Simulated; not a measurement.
Consider the substitution at a C–Si bond: `CC(N)[SiH2]N` + H–F → `CC(N)F` + `N[SiH3]`.

Computed with an electronic-structure code on PBE0-D4/def2-TZVP structures; ΔE is electronic, products minus reactants. CCSD(T)/CBS adds triple-zeta CCSD(T) − MP2 to the extrapolated MP2 energy (def2 sets, frozen cores). This one scheme is used for every species. One conformer a species, not always the lowest.

```csv
species,MP2/def2-TZVPP energy (Eh)
`CC(N)[SiH2]N`,-480.41493
H–F,-100.33585
`CC(N)F`,-234.03705
`N[SiH3]`,-346.70257
```

Question: Work out ΔE.

Answer: ΔE = (-234.03705) + (-346.70257) − (-480.41493) − (-100.33585) = 0.01116 Eh = +29.3 kJ/mol. CCSD(T)/CBS gives +24.5 kJ/mol.

Largest T1 diagnostic among the species: 0.010.

In def2-TZVPP, CCSD(T) changes the Hartree–Fock value by +35.2 kJ/mol (the triples alone add +3.2 kJ/mol) and MP2 changes it by +45.8 kJ/mol. From PBE to PBE0 (25 % exact exchange), in def2-TZVPP and without D4, ΔE moves by +3.6 kJ/mol.

Wall-clock times of runs on species here (2 to 15 atoms): PBE0-D4/def2-TZVPP single point (4 runs), 0.15 to 3.2 s each; CCSD(T)/def2-TZVPP single point (4 runs), 0.25 s to 12 min each. They ran on 2 to 4 threads of Arm Neoverse V2 (where recorded). Some hosts were shared, and the program was a development build.
